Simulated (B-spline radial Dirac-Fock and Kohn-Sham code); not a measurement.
## Cross section and asymmetry of the 5f5/2 subshell of Cf⁷⁺

System: the Cf⁷⁺ ion in the configuration [Rn] 5f5. The computed 5f5/2 threshold is 112.6 eV; without correlation, outer thresholds are uncertain by 1 to 2 eV. With an open shell the threshold is an average over the terms of the final ion.

The run's input, task.json:

```json
{"items": [{
  "Z": 98,
  "q": 7,
  "cfg": [[1, 0, 2], [2, 0, 2], [2, 1, 6], [3, 0, 2], [3, 1, 6], [3, 2, 10], [4, 0, 2], [4, 1, 6], [4, 2, 10], [4, 3, 14], [5, 0, 2], [5, 1, 6], [5, 2, 10], [5, 3, 5], [6, 0, 2], [6, 1, 6]],
  "A": 251,
  "rrms": 5.8435,
  "do": ["binding", "quiet", "photo", "scan"],
  "hv": [41.2, 42.1, 54.8, 77.6, 120.0, 204.0, 249.0, 331.0, 468.0, 2360.0, 2700.0, 4440.0, 6440.0, 8410.0, 9790.0, 12100.0, 19300.0, 25800.0, 26400.0, 47200.0, 50200.0, 73000.0, 93600.0, 118000.0]
}]}
```

Launch: `python xray_run.py task.json out`

Calculated with a B-spline atomic structure program, using the independent-particle Dirac-Slater model, thresholds from Dirac-Fock. Interchannel coupling and autoionising resonances are not included, so magnitudes near threshold are approximate.

| kinetic energy (eV) | σ (Mb) | β |
| --- | --- | --- |
| 1.5 | 3.11 | 0.30 |
| 1.9 | 3.07 | 0.30 |
| 2.3 | 3.01 | 0.30 |
| 2.9 | 2.95 | 0.29 |
| 3.7 | 2.87 | 0.29 |
| 4.6 | 2.77 | 0.29 |
| 5.7 | 2.66 | 0.30 |
| 7.2 | 2.52 | 0.30 |
| 9.0 | 2.36 | 0.31 |
| 11.2 | 2.17 | 0.32 |
| 14.0 | 1.95 | 0.34 |
| 17.5 | 1.71 | 0.37 |
| 21.9 | 1.45 | 0.41 |
| 27.4 | 1.17 | 0.47 |
| 34.2 | 0.896 | 0.56 |
| 42.8 | 0.634 | 0.68 |
| 53.5 | 0.403 | 0.84 |
| 66.9 | 0.221 | 1.08 |
| 83.7 | 0.0982 | 1.43 |
| 104.7 | 0.0351 | 1.59 |
| 130.9 | 0.0192 | -0.14 |
| 163.6 | 0.0320 | -0.96 |
| 204.6 | 0.0561 | -0.56 |
| 255.8 | 0.0778 | -0.19 |
| 319.9 | 0.0892 | 0.10 |
| 400.0 | 0.0892 | 0.33 |

The cross section has a minimum of 0.019 Mb near 131 eV kinetic energy, a Cooper minimum, where a dipole matrix element changes sign; it needs a radial node in the bound orbital. It is largest at the lowest energy, 3.11 Mb. β ranges from -0.96 (at 163.6 eV) to 1.59.

Run: 6.1 s of CPU time on 1 thread of Neoverse-V2 (shared host), peak memory 0.41 GiB.
